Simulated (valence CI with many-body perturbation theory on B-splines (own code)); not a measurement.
Values are calculated unless marked as measured or tabulated.
Hyperfine factors and g values of Rf XXXIV

Level of theory: relativistic CI+MBPT: three valence electrons over a frozen Dirac-Fock core [Xe] 4f14, a basis of 9 s, 9 p, 10 d, 8 f, 5 g, 3 h, 1 i functions for each j, with the one-electron correlation potential Σ1, the two-electron term Σ2, the three-electron term Σ3, Breit, model QED; selected CI, second order for the rest (own B-spline code, finite nucleus).

The last digits are not significant, and no measured levels were compared; by estimate large intervals hold to a few tenths of a per cent, small ones and those within an open d or f shell to about a per cent. Only levels of the ground parity were solved; by the run's estimate the other parity begins above the list, which can be wrong where configurations are misplaced.

A/g_I is the dipole constant over the nuclear g factor μ/I (μ in nuclear magnetons, uniformly magnetised nucleus), B/Q the quadrupole constant per barn. Both hold the static response of the core; the bare values leave it out. Large factors of s and p1/2 electrons are usually good to 5 to 10 %; those of open d and f shells near neutrality can be off by tens of per cent, and small factors of p3/2, d and f electrons come from cancelling terms and can be off by a factor of two or in sign, in half-filled shells by more. B is blank for J = 1/2, where it vanishes, and for nearly pure S terms. Energies count from the lowest level.

Levels are named by their leading jj configuration (3d3/2^4 stands for four electrons in 3d with j = 3/2), which in mixed levels can hold well under half, so a name can repeat and another be missing. Letters in brackets count levels of one name in rising energy.

```tsv
Level	E (cm⁻¹)	g	A/g_I (MHz)	A/g_I bare	B/Q (MHz/b)	B/Q bare
(5d3/2^3) J=3/2	0	0.741	27200	26100	-20800	-19300
(5d3/2^2 5d5/2) J=5/2 [a]	183300	1.061	13500	14500	-11400	-10700
(5d3/2^2 5d5/2) J=3/2	195520	1.171	9590	11500	-2880	-2610
(5d3/2^2 5d5/2) J=7/2	207720	1.040	15100	16000	8100	7140
(5d3/2^2 5d5/2) J=9/2	207880	1.034	15600	16600	20900	18600
(5d3/2^2 5d5/2) J=1/2	208040	1.804	-18800	-12900		
(5d3/2^2 5d5/2) J=5/2 [b]	260350	1.227	7290	9570	33600	30500
(5d3/2 5d5/2^2) J=7/2 [a]	387110	1.135	9870	11200	-4060	-3850
(5d3/2 5d5/2^2) J=9/2	399170	1.137	10600	12200	4150	3370
(5d3/2 5d5/2^2) J=3/2 [a]	407890	1.111	12400	13900	-18800	-17200
(5d3/2 5d5/2^2) J=1/2	414560	1.526	-9910	-6520		
(5d3/2 5d5/2^2) J=5/2 [a]	416050	1.322	582	2950	21900	20000
(5d3/2 5d5/2^2) J=11/2	420830	1.088	12700	13900	40200	36700
(5d3/2 5d5/2^2) J=5/2 [b]	438020	1.085	13700	15100	-8020	-7320
(5d3/2 5d5/2^2) J=7/2 [b]	438720	1.086	13200	14500	8720	8220
(5d3/2 5d5/2^2) J=3/2 [b]	483380	0.868	23900	23900	26800	24500
(5d5/2^3) J=9/2	602600	1.174	8010	9580	1990	1860
(5d5/2^3) J=3/2	630570	1.160	8390	9830	955	885
(5d5/2^3) J=5/2	653940	1.176	8000	9610	1810	1690
```

The run behind this took 58 s of wall time on one thread of Intel Xeon 6975P-C (Granite Rapids). The host was shared with other jobs, which can slow a run.
